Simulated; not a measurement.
Reactions of C4H7NO, SMILES `C=C(C)C(N)=O`.

Calculated with an electronic-structure code (gas phase, PBE0-D4/def2-TZVP geometries, no zero-point term in ΔE). CBS: MP2 limit from def2 TZ/QZ plus the TZ coupled-cluster correction, frozen cores. This one scheme is used for every species. Elements past krypton have def2 core potentials. For Se, Te outer-core shells are correlated without core-valence functions, which leaves a few kJ/mol of doubt a bond. Scalar relativity is left out up to krypton. Each species was taken in one conformer, which may not be the lowest.

```
                                                      reaction  MP2/CBS(def2) (kcal/mol)
`C=C(C)C(N)=O` + `[SH][Zn][Cl]` → `C[S][Zn][Cl]` + `C=CC(N)=O`                       9.0
                  `C=C(C)C(N)=O` + HCl → `C=C(C)C(=O)Cl` + NH₃                       9.0
                    `C=C(C)C(N)=O` + HCl → `C=C(C)Cl` + `NC=O`                       9.7
                                 `C=C(C)C(N)=O` → `C=C(C=N)OC`                      40.6
          `C=C(C)C(N)=O` + `CC[SeH]` → `CC[Se]C` + `C=CC(N)=O`                       2.7
                 `C=C(C)C(N)=O` + CH₃NH₂ → `CNC(N)=O` + `C=CC`                      -5.6
                `C=C(C)C(N)=O` + H₂Te → `C=C(C)[TeH]` + `NC=O`                       3.0
                                `C=C(C)C(N)=O` → `CC1(O)C=NC1`                      38.1
```

(1) Give the CCSD(T)/CBS values in the same order. (Estimate.)

Largest T1 diagnostic: 0.016, for `NC=O`.

## Answers

(1) Computed: 8.8, 9.8, 10.2, 37.8, 2.9, -6.0, 5.0, 37.3 kcal/mol.

Wall-clock times of runs on species here (2 to 13 atoms): PBE0-D4/def2-TZVP relaxation (18 runs), 0.65 to 53 s each; PBE0-D4/def2-TZVP vibrational analysis (15 runs), 1.5 s to 3.8 min each. They ran on 2 to 4 threads of various AMD EPYC, Arm Neoverse and Intel Xeon processors (where recorded). Some hosts were shared, and the program was a development build.
